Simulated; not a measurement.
Reactions of C₃H₈O₂, SMILES `CC(O)CO`.

Calculated with an electronic-structure code (gas phase, PBE0-D4/def2-TZVP geometries, no zero-point term in ΔE). CCSD(T)/CBS adds triple-zeta CCSD(T) − MP2 to the extrapolated MP2 energy (def2 sets, frozen cores). This one scheme is used for every species. DFT in def2-TZVPP. B3LYP here is the variant with VWN-RPA as its local correlation; programs differ in this. Elements past krypton have def2 core potentials. For Ga, Hf, In, Se outer-core shells are correlated without core-valence functions, which leaves a few kJ/mol of doubt a bond. Scalar relativity is left out up to krypton. Each species was taken in one conformer, which may not be the lowest. Close contacts that the SMILES don't draw, and that count in the energies: Ga···O 2.32 Å in `C[CH](O)[GaH2]`.

```json
{"reaction": "`CC(O)CO` + `[CH3][In]([OH])[F]` → `C[O][In]([CH3])[F]` + `OCCO`", "CCSD(T)/CBS(def2) (kJ/mol)": "74"}
{"reaction": "`CC(O)CO` + `[GaH3]` → `C[CH](O)[GaH2]` + CH₃OH", "CCSD(T)/CBS(def2) (kJ/mol)": "18"}
{"reaction": "`CC(O)CO` + `[F][GaH][Cl]` → `O[CH2][Ga]([F])[Cl]` + ethanol", "CCSD(T)/CBS(def2) (kJ/mol)": "?"}
{"reaction": "`CC(O)CO` + BH₃ → `BCC(C)O` + H₂O", "CCSD(T)/CBS(def2) (kJ/mol)": "-89"}
{"reaction": "`CC(O)CO` + `[Cl][Hf]([Cl])([Cl])[SeH]` → `C[Se][Hf]([Cl])([Cl])[Cl]` + `OCCO`", "CCSD(T)/CBS(def2) (kJ/mol)": "?"}
{"reaction": "`CC(O)CO` + CH₃SH → `CSCO` + ethanol", "CCSD(T)/CBS(def2) (kJ/mol)": "18"}
```

(1) Fill in the missing values. (Best estimate.)

Largest T1 diagnostic: 0.016, for `[CH3][In]([OH])[F]`.

Results:

(1) The calculation gave: `CC(O)CO` + `[F][GaH][Cl]` → `O[CH2][Ga]([F])[Cl]` + ethanol: +14.2 kJ/mol; `CC(O)CO` + `[Cl][Hf]([Cl])([Cl])[SeH]` → `C[Se][Hf]([Cl])([Cl])[Cl]` + `OCCO`: +24.1 kJ/mol.

Wall times of runs on species here (3 to 14 atoms): PBE0-D4/def2-TZVPP single point (17 runs), 0.2 to 67 s each on 2 to 4 threads; PBE0-D4/def2-TZVP vibrational analysis (14 runs), 0.8 s to 4.5 min each on 2 to 4 threads, plus one NVIDIA H100 GPU for one of the runs. They ran on various AMD EPYC, Arm Neoverse and Intel Xeon processors (where recorded). Some hosts and some GPUs were shared, and the program was a development build.
